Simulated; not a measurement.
Coulomb parameter of the 6d shell of the hassium ion Hs+ in the model configuration [Rn] 5f14 6d6 7s1, as a second difference U = [E(n + 0.5) + E(n - 0.5) - 2 E(n)] / (0.5)^2 with all orbitals relaxed. "Bare": the charge of the atom changes with n. "Screened": the 7s shell takes up the change at fixed total charge, which measures U(6d,6d) + U(7s,7s) - 2 U(6d,7s). All-electron calculation, Dirac Kohn-Sham, BLYP, spin-unpolarised, spherical densities, point nucleus; open shells are shared between the two j in proportion to 2j + 1. Program: a radial shooting solver on a logarithmic mesh with Libxc functionals.

\begin{tabular}{lrr}
case & configuration & E - E(n) (eV) \\ \hline
start & [Rn] 5f14 6d6 7s1 & 0.000 \\
bare +0.5 & [Rn] 5f14 6d6.5 7s1 & -5.343 \\
bare -0.5 & [Rn] 5f14 6d5.5 7s1 & 7.671 \\
screened +0.5 & [Rn] 5f14 6d6.5 7s0.5 & 1.100 \\
screened -0.5 & [Rn] 5f14 6d5.5 7s1.5 & -1.002 \\
\end{tabular}

U(bare) = 9.310 eV, U(screened by 7s) = 0.390 eV.

Timing: 5 timed runs behind this took 0.34 to 0.43 s of wall time each (median 0.4 s), on one thread of Intel Xeon Platinum 8259CL. The hosts were shared with other jobs.
